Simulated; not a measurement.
Values are calculated unless marked as measured or tabulated.
Fractional charge and spin in the 7s shell of uranium: the spin-up occupation runs from 0 to 1 and the spin-down occupation from 0 to 1; the fullest corner is U, [Rn] 5f(up 1.5, down 1.5) 6d(up 0.5, down 0.5) 7s(up 1, down 1). Code: a radial shooting solver on a logarithmic mesh with Libxc functionals. Model: scalar-relativistic Kohn-Sham, PBE, spin-polarised, spherical densities, finite nucleus; Fermi nuclear charge, rms radius of each element as measured or else 0.836 A^(1/3) + 0.57 fm. Energy (eV) minus the two flat planes that join the four corners (they meet along the diagonal where the two added fractions sum to one electron); zero is where a piecewise linear energy would lie.

down \ up,0,0.25,0.5,0.75,1
0,0.000,-0.501,-0.663,-0.494,0.000
0.25,-0.501,-0.620,-0.410,0.121,-0.446
0.5,-0.663,-0.410,0.162,-0.367,-0.589
0.75,-0.494,0.121,-0.367,-0.551,-0.437
1,0.000,-0.446,-0.589,-0.437,0.000

Corners above the fullest one (they belong to U+ and the next ion): (up 1, down 0) 6.535 eV, (up 0, down 1) 6.535 eV, (up 0, down 0) 18.731 eV. With half an added electron in each spin the energy lies 0.162 eV from the planes, and with half an added electron in spin up alone -0.663 eV. The planes are only a guide here: the flat-plane condition holds for ground states with one frontier orbital, while this shell lies below other occupied shells, so the corners above the fullest one are inner-hole states and not the ground states of those ions.

Timing: 15 timed runs behind this needed 0.34 to 0.37 s of wall time each (median 0.35 s), on one thread (processor not recorded).
